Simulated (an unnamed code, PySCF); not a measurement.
System: C2HClF2, charge 0, singlet. C2HClF2 (SMILES FC(F)=CCl).
B3LYP-D3(BJ)/def2-TZVP minimum from the unnamed code:
```
C
F 1 1.3142
C 1 1.3211 2 125.89
F 1 1.3214 2 110.95 3 180.00
H 3 1.0772 1 120.39 2 -180.00
Cl 3 1.7210 5 117.15 1 -180.00
```

Total energies in hartree (unnamed code). Open shells are spin-unrestricted; no spin-orbit coupling. Correlated methods leave the cores frozen. No relativity. Where a partner has so few electrons that a lower coupled-cluster level is exact, that level stands in.

| species | HF/cc-pV(T+d)Z | CCSD(T)/cc-pV(T+d)Z | HF/cc-pV(Q+d)Z | CCSD(T)/cc-pV(Q+d)Z | CCSD(T)/cc-pV(D+d)Z | CCSDT(Q)/cc-pV(D+d)Z |
|---|---|---|---|---|---|---|
| 1: C2HClF2 (SMILES ClC=C(F)F) | -734.77664 | -735.83602 | -734.80156 | -735.94508 | -735.48579 | -735.48864 |
| 2: C (triplet) | -37.69157 | -37.78076 | -37.69331 | -37.78654 | -37.76038 | -37.76071 |
| 3: F (doublet) | -99.40552 | -99.62036 | -99.41377 | -99.65026 | -99.52757 | -99.52776 |
| 4: Cl (doublet) | -459.48556 | -459.67356 | -459.48916 | -459.69449 | -459.60403 | -459.60445 |
| 5: H (doublet) | -0.49981 | -0.49981 | -0.49995 | -0.49995 | -0.49928 | -0.49928 |

Work out the enthalpy of formation at 298 K (by atomisation, with ideal-gas terms from PySCF's Hessian at B3LYP-D3(BJ)/def2-TZVP and the atoms' measured values of the G2/97 table; no spin-orbit terms) in kcal/mol: take Hartree-Fock from cc-pV(Q+d)Z, extrapolate the CCSD(T) correlation energy as X^-3 (X = 3, 4), and add CCSDT(Q) - CCSD(T) in cc-pV(D+d)Z. The further terms named in the bracket sum to +0.75448 hartree. 1 hartree = 627.51 kcal/mol.


Species 1: correlation (64·(-1.14352) - 27·(-1.05938))/37 = -1.20492; step -0.00285; E1 = -734.80156 + (-1.20492) + (-0.00285) = -736.00933
Species 2: correlation (64·(-0.09323) - 27·(-0.08919))/37 = -0.09618; step -0.00033; E2 = -37.69331 + (-0.09618) + (-0.00033) = -37.78982
Species 3: correlation (64·(-0.23649) - 27·(-0.21484))/37 = -0.25229; step -0.00019; E3 = -99.41377 + (-0.25229) + (-0.00019) = -99.66625
Species 4: correlation (64·(-0.20533) - 27·(-0.18800))/37 = -0.21798; step -0.00042; E4 = -459.48916 + (-0.21798) + (-0.00042) = -459.70756
Species 5: correlation (64·(0.00000) - 27·(0.00000))/37 = 0.00000; step +0.00000; E5 = -0.49995 + (0.00000) + (+0.00000) = -0.49995
+1·E1 -2·E2 -2·E3 -1·E4 -1·E5 +0.75448 = -0.13520 hartree = -84.8 kcal/mol. Measured: -75.4 kcal/mol, -315.5 kJ/mol (CRC Handbook, as tabulated in the package chemicals); atomic spin-orbit terms, which the calculations lack, would raise the computed values. The composite differs from it by -9.4 kcal/mol; core, relativistic and spin-orbit terms are not in it. So large a gap may also come from a fault of the table (this rigid, closed-shell alkene has no other conformer), which was not checked at its source.
